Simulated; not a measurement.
Consider the formal exchange of groups at a B–Cl bond: `C=CB(C)Cl` + `C=N` → `C=CB(C)C=N` + HCl.

Isolated molecules relaxed with PBE0-D4/def2-TZVP; ΔE leaves out vibrations. CBS: MP2 limit from def2 TZ/QZ plus the TZ coupled-cluster correction, frozen cores. This one scheme is used for every species. DFT in def2-TZVPP. B3LYP here is the variant with VWN-RPA as its local correlation; programs differ in this. HSE06 is defined as in plane-wave codes. One conformer a species, not always the lowest.

| level | ΔE (kcal/mol) | difference from CCSD(T)/CBS |
| --- | --- | --- |
| PBE-D4 | 22.3 | -0.4 |
| revPBE-D4 | 22.1 | -0.6 |
| BLYP-D4 | 22.2 | -0.5 |
| r2SCAN-D4 | 23.3 | 0.6 |
| B97M-V | 23.5 | 0.8 |
| PBE0-D4 | 22.9 | 0.2 |
| B3LYP-D4 | 22.7 | 0.0 |
| r2SCANh-D4 | 23.5 | 0.8 |
| r2SCAN0-D4 | 23.7 | 1.0 |
| HSE06-D4 | 22.9 | 0.2 |
| BHLYP-D4 | 23.5 | 0.8 |
| CAM-B3LYP-D4 | 22.8 | 0.1 |
| ωB97M-V | 23.3 | 0.6 |
| B2PLYP | 23.5 | 0.8 |
| PBE | 22.8 | 0.1 |
| BLYP | 23.0 | 0.3 |
| r2SCAN | 23.5 | 0.8 |
| PBE0 | 23.3 | 0.6 |
| B3LYP | 23.4 | 0.7 |
| r2SCANh | 23.7 | 1.0 |
| r2SCAN0 | 23.9 | 1.2 |
| HSE06 | 23.3 | 0.6 |
| BHLYP | 23.9 | 1.2 |
| CAM-B3LYP | 23.2 | 0.5 |
| LC-ωPBE | 23.5 | 0.8 |
| RPA@PBE/def2-TZVPP | 22.2 | -0.5 |
| HF/def2-SVP | 26.9 | 4.2 |
| MP2/def2-SVP | 25.8 | 3.1 |
| CCSD/def2-SVP | 25.5 | 2.8 |
| CCSD(T)/def2-SVP | 25.2 | 2.5 |
| HF/def2-TZVPP | 25.2 | 2.5 |
| MP2/def2-TZVPP | 23.6 | 0.9 |
| SCS-MP2/def2-TZVPP | 23.5 | 0.8 |
| CCSD(T)/def2-TZVPP | 22.6 | -0.1 |
| HF/def2-QZVPP | 25.0 | 2.3 |
| MP2/def2-QZVPP | 23.7 | 1.0 |
| SCS-MP2/def2-QZVPP | 23.5 | 0.8 |
| HF/CBS(def2) | 25.0 | 2.3 |
| MP2/CBS(def2) | 23.8 | 1.1 |
| CCSD/CBS(def2) | 22.9 | 0.2 |
| CCSD(T)/CBS | 22.7 | 0 |

Largest T1 diagnostic among the species: 0.012.

At CCSD(T), def2-SVP lies +2.5 kcal/mol from the extrapolated value and def2-TZVPP −0.1 kcal/mol. Leaving LDA and LC-ωPBE aside and taking each functional with its dispersion term where it has one, the values, not all of them listed here, spread over 1.7 kcal/mol, from revPBE-D4 to PBE-QIDH. LDA lies −1.3 kcal/mol from PBE without D4. In def2-TZVPP, CCSD(T) changes the Hartree–Fock value by −2.6 kcal/mol (the triples alone add −0.2 kcal/mol) and MP2 changes it by −1.5 kcal/mol.

CCSD(T)/CBS has its own doubt, a few kJ/mol and more with outer-core shells, so smaller differences from it don't rank the levels.

Wall times of runs on species here (2 to 14 atoms): revPBE-D4/def2-TZVPP single point (4 runs), 0.2 to 2.4 s each on 2 to 4 threads; BHLYP-D4/def2-TZVPP single point (4 runs), 0.25 to 3.3 s each on 2 to 4 threads; LC-wPBE/def2-TZVPP single point (2 runs), 2.1 to 2.9 s each on 4 threads; r2SCAN0-D4/def2-TZVPP single point (4 runs), 0.55 to 4.6 s each on 2 to 4 threads; CCSD(T)/def2-QZVPP single point (2 runs), 0.95 to 21 s each on 2 threads; PBE0-D4/def2-TZVP vibrational analysis (4 runs), 1.5 s to 3.3 min each on 2 to 4 threads. The processor was Arm Neoverse V2 (where recorded). Some hosts were shared with other jobs. The program was a development build.
